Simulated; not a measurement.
Fr38+, 49 electrons, occupied as [Kr] 4d10 4f3 (the NIST ground configuration). Calculated with a radial shooting solver on a logarithmic mesh with Libxc functionals: scalar-relativistic Kohn-Sham, exchange-only LDA, spin-polarised, spherical densities, point nucleus; open shells are filled with parallel spins first (spin-orbit coupling, left out, can overturn this in heavy ions).

Unscreened Slater integrals over Kohn-Sham orbitals (eV). They are taken over the spin-up orbitals. Empty in this configuration: 5s.

integral,value
"F0(4f,4f)",74.087
"F2(4f,4f)",39.547
"F4(4f,4f)",25.887
"F6(4f,4f)",18.967
"F0(4f,4d)",70.753
"F2(4f,4d)",35.330
"F4(4f,4d)",22.964
"G1(4f,4d)",36.444
"G3(4f,4d)",25.104
"G5(4f,4d)",18.435
"F0(4f,4p)",71.037
"F2(4f,4p)",35.948
"G2(4f,4p)",28.701
"G4(4f,4p)",21.029
"F0(4f,4s)",73.091
"G3(4f,4s)",26.014
"F0(4f,5s)",48.751
"G3(4f,5s)",5.1845
"F0(4d,4d)",68.994
"F2(4d,4d)",35.179
"F4(4d,4d)",23.913
"F0(4d,4p)",69.172
"F2(4d,4p)",35.474
"G1(4d,4p)",44.295
"G3(4d,4p)",28.293
"F0(4d,4s)",70.883
"G2(4d,4s)",35.395
"F0(4d,5s)",48.160
"G2(4d,5s)",5.6487
"F0(4p,4p)",69.529
"F2(4p,4p)",36.235
"F0(4p,4s)",71.223
"G1(4p,4s)",47.908
"F0(4p,5s)",48.246
"G1(4p,5s)",4.9400
"F0(4s,4s)",73.120
"F0(4s,5s)",48.761
"G0(4s,5s)",3.6000
"F0(5s,5s)",40.607

Derived for the open shells (J is the average intra-shell exchange parameter used in DFT+U). 4f: F4/F2 = 0.655, F6/F2 = 0.480, J = (286 F2 + 195 F4 + 250 F6)/6435 = 3.279 eV.

Time and hardware: the calculation behind this needed 0.24 s (wall time) on one thread (processor not recorded).
